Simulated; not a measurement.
Values are calculated unless marked as measured or tabulated.
Task: Isoelectronic series with 1 electrons, each ion in its NIST ground configuration. Level of theory: Dirac Kohn-Sham, PBEsol, spin-unpolarised, spherical densities, finite nucleus; Fermi nuclear charge, rms radius of each element as measured or else 0.836 A^(1/3) + 0.57 fm (a radial shooting solver on a logarithmic mesh with Libxc functionals). Total energies (hartree) and mean radii <r> (bohr):

ion,configuration,E (hartree),1s1/2
Pu93+,1s1,-5097.7846,0.01311
Am94+,1s1,-5227.1952,0.01290
Cm95+,1s1,-5359.4269,0.01269
Cf97+,1s1,-5631.3469,0.01229
Es98+,1s1,-5771.4517,0.01209
Fm99+,1s1,-5914.3053,0.01190
Md100+,1s1,-6060.1896,0.01170

Estimate the row of Bk96+ (1s1).

Result: E (hartree) -5494.0785; 1s1/2 0.01249.

Run times: 8 timed runs behind this took 0.01 s of wall time each, on one thread (processor not recorded).
